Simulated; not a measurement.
Q: Mt, configuration [Rn] 5f14 6d7 7s2 (a chosen configuration; the ground configuration is not known). All-electron calculation, Dirac Kohn-Sham, LDA (Slater exchange, Perdew-Wang correlation), spin-unpolarised, spherical densities, finite nucleus; open shells are shared between the two j in proportion to 2j + 1; Fermi nuclear charge, rms radius 6.02 fm (estimated from 0.836 A^(1/3) + 0.57 fm). Program: a radial shooting solver on a logarithmic mesh with Libxc functionals. Some entries of the table are withheld. Estimate them.

orbital,occ.,eigenvalue (eV),<1/r> (bohr^-1)
1s1/2,2,-177656.2,173.4
2s1/2,2,-35612.97,46.01
2p1/2,2,-34669.38,(1)
2p3/2,4,-25383.55,(2)
3s1/2,2,-9460.594,16.24
3p1/2,2,-8999.185,16.27
3p3/2,4,-6768.777,11.29
3d3/2,4,(3),11.20
3d5/2,6,(4),10.41
4s1/2,2,-2652.387,6.930
4p1/2,2,-2428.354,6.853
4p3/2,4,-1799.948,5.153
4d3/2,4,-1448.352,(5)
4d5/2,6,-1343.867,(6)
4f5/2,6,-881.1740,4.491
4f7/2,8,-850.7884,4.387
5s1/2,2,-664.1110,3.196
5p1/2,2,(7),3.094
5p3/2,4,(8),2.431
5d3/2,4,-244.7514,2.223
5d5/2,6,-219.3954,2.107
6s1/2,2,-111.4322,1.388
6p1/2,2,-77.6359,(9)
5f5/2,6,(10),1.701
5f7/2,8,(11),1.655
6p3/2,4,-44.0140,(12)
7s1/2,2,-8.3545,0.4745
6d3/2,2.8,-7.5759,0.6927
6d5/2,4.2,-5.3437,0.6311
7p1/2,0,-2.7132,0.3555
7p3/2,0,-0.8778,0.2482

A: 
(1) 2p1/2 <1/r> (bohr^-1): 46.49
(2) 2p3/2 <1/r> (bohr^-1): 27.82
(3) 3d3/2 eigenvalue (eV): -6038.849
(4) 3d5/2 eigenvalue (eV): -5644.156
(5) 4d3/2 <1/r> (bohr^-1): 4.988
(6) 4d5/2 <1/r> (bohr^-1): 4.708
(7) 5p1/2 eigenvalue (eV): -565.4729
(8) 5p3/2 eigenvalue (eV): -388.9576
(9) 6p1/2 <1/r> (bohr^-1): 1.272
(10) 5f5/2 eigenvalue (eV): -52.1393
(11) 5f7/2 eigenvalue (eV): -47.2129
(12) 6p3/2 <1/r> (bohr^-1): 0.9855

Time and hardware: the calculation behind this took 0.31 s (wall time) on one thread (processor not recorded).
